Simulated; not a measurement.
The numbers below are computed, except where a source is named.
Species: Fr. Configuration: [Rn] 7s1. Level of theory: scalar-relativistic Kohn-Sham, LDA (Slater exchange, VWN5 correlation), spin-polarised, spherical densities, finite nucleus; open shells are filled with parallel spins first (spin-orbit coupling, left out, can overturn this in heavy ions); Fermi nuclear charge, rms radius 5.6951 fm (a radial shooting solver on a logarithmic mesh with Libxc functionals).

Normalised radial functions P(r) = r R(r), r in bohr:

```
   r/bohr * 6p up, o 6p down (the largest magnitude, 0.77, reaches the edge; | marks zero, & curves that meet)
0.0005778                             &
0.0006835                             &
0.0008151                             &
0.0009642                             &
 0.001141                             &
 0.001349                             &
 0.001609                             &
 0.001903                             &
 0.002251                             &
 0.002663                             &
 0.003176                             &
 0.003757                             &
 0.004444                             |&
 0.005257                             |&
 0.006268                             |&
 0.007415                             |&
 0.008772                             |&
  0.01038                             | &
  0.01237                             | &
  0.01464                             |  &
  0.01731                             |  &
  0.02048                             |   &
  0.02442                             |   &
  0.02889                             |    &
  0.03418                             |   *o
  0.04043                             |   &
  0.04821                             |  &
  0.05703                             |&
  0.06746                            &|
   0.0798                          &  |
  0.09516                        &    |
   0.1126                       &     |
   0.1332                       &     |
   0.1575                          &  |
   0.1878                             |&
   0.2222                             |    &
   0.2628                             |       &
   0.3109                             |        &
   0.3708                             |    &
   0.4386                            &|
   0.5188                     &       |
   0.6137                &            |
   0.7318                &            |
   0.8657                     &       |
    1.024                             |&
    1.211                             |          &
    1.445                             |                    &
    1.709                             |                         &
    2.021                             |                          &
    2.391                             |                       &
    2.851                             |                  &
    3.373                             |            &
     3.99                             |       &
     4.72                             |   o*
    5.628                             | &
    6.658                             |&
    7.876                             &
    9.316                             &
    11.11                             &
    13.14                             &
    15.55                             &
    18.39                             &
    21.93                             &
    25.94                             &
```

6p up: eigenvalue -12.348 eV, 4 radial nodes at r = 0.0641, 0.183, 0.428, 1.01 bohr, <r> = 2.27 bohr, 90 % of the charge inside 3.34 bohr. 6p down: eigenvalue -12.262 eV, 4 radial nodes at r = 0.0641, 0.183, 0.428, 1.01 bohr, <r> = 2.25 bohr, 90 % of the charge inside 3.31 bohr.

Cost: the calculation behind this needed 6.2 s (wall time) on one thread (processor not recorded).
